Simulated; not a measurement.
Computed order of ionisation of tellurium. At each step one electron was removed from each of the four highest sub-shells of the ion before, moves of one valence electron (up to charge 6) and the configuration listed by NIST were tried, and the lowest configuration was kept. Calculated with a radial shooting solver on a logarithmic mesh with Libxc functionals: non-relativistic Kohn-Sham, PBE, spin-polarised, spherical densities, point nucleus. Open shells are filled with parallel spins first.

[
 {"species": "Te", "lowest configuration found": "[Kr] 4d10 5s2 5p4", "NIST configuration": "same", "margin to the next tried (eV)": "7.971", "IE (eV)": "8.702", "NIST IE (eV)": "9.010", "kind": "exp."},
 {"species": "Te+", "lowest configuration found": "[Kr] 4d10 5s2 5p3", "NIST configuration": "same", "margin to the next tried (eV)": "8.531", "IE (eV)": "18.712", "NIST IE (eV)": "18.6", "kind": "exp."},
 {"species": "Te2+", "lowest configuration found": "[Kr] 4d10 5s2 5p2", "NIST configuration": "same", "margin to the next tried (eV)": "6.505", "IE (eV)": "27.429", "NIST IE (eV)": "27.84", "kind": "exp."},
 {"species": "Te3+", "lowest configuration found": "[Kr] 4d10 5s2 5p1", "NIST configuration": "same", "margin to the next tried (eV)": "7.635", "IE (eV)": "36.545", "NIST IE (eV)": "37.416", "kind": "exp."},
 {"species": "Te4+", "lowest configuration found": "[Kr] 4d10 5s2", "NIST configuration": "same", "margin to the next tried (eV)": "9.041", "IE (eV)": "56.695", "NIST IE (eV)": "59", "kind": "exp."},
 {"species": "Te5+", "lowest configuration found": "[Kr] 4d10 5s1", "NIST configuration": "same", "margin to the next tried (eV)": "10.801", "IE (eV)": "68.973", "NIST IE (eV)": "69", "kind": "theory"},
 {"species": "Te6+", "lowest configuration found": "[Kr] 4d10", "NIST configuration": "same", "margin to the next tried (eV)": "41.401", "IE (eV)": "125.50", "NIST IE (eV)": "124.2", "kind": "exp."},
 {"species": "Te7+", "lowest configuration found": "[Kr] 4d9", "NIST configuration": "same", "margin to the next tried (eV)": "69.645", "IE (eV)": "147.44", "NIST IE (eV)": "143", "kind": "theory"},
 {"species": "Te8+", "lowest configuration found": "[Kr] 4d8", "NIST configuration": "same", "margin to the next tried (eV)": "70.474", "IE (eV)": "170.14", "NIST IE (eV)": "167", "kind": "theory"},
 {"species": "Te9+", "lowest configuration found": "[Kr] 4d7", "NIST configuration": "same", "margin to the next tried (eV)": "71.273", "IE (eV)": "193.51", "NIST IE (eV)": "191", "kind": "theory"},
 {"species": "Te10+", "lowest configuration found": "[Kr] 4d6", "NIST configuration": "same", "margin to the next tried (eV)": "72.036", "IE (eV)": "217.49", "NIST IE (eV)": "215", "kind": "theory"},
 {"species": "Te11+", "lowest configuration found": "[Kr] 4d5", "NIST configuration": "same", "margin to the next tried (eV)": "72.758", "IE (eV)": "249.19", "NIST IE (eV)": "245", "kind": "theory"},
 {"species": "Te12+", "lowest configuration found": "[Kr] 4d4", "NIST configuration": "same", "margin to the next tried (eV)": "66.228", "IE (eV)": "275.24", "NIST IE (eV)": "272", "kind": "theory"},
 {"species": "Te13+", "lowest configuration found": "[Kr] 4d3", "NIST configuration": "same", "margin to the next tried (eV)": "67.987", "IE (eV)": "301.89", "NIST IE (eV)": "299", "kind": "theory"}
]

Reference values: NIST Atomic Spectra Database (exp. = measured, semi-emp. = semi-empirical, theory = theoretical value adopted there). Relativity is left out here, which matters for elements this heavy. Open shells are spherical and high-spin; term and fine-structure splittings are not resolved.

Time and hardware: 15 timed runs behind this took 0.38 to 13 s of wall time each (median 0.47 s), on one thread (processor not recorded).
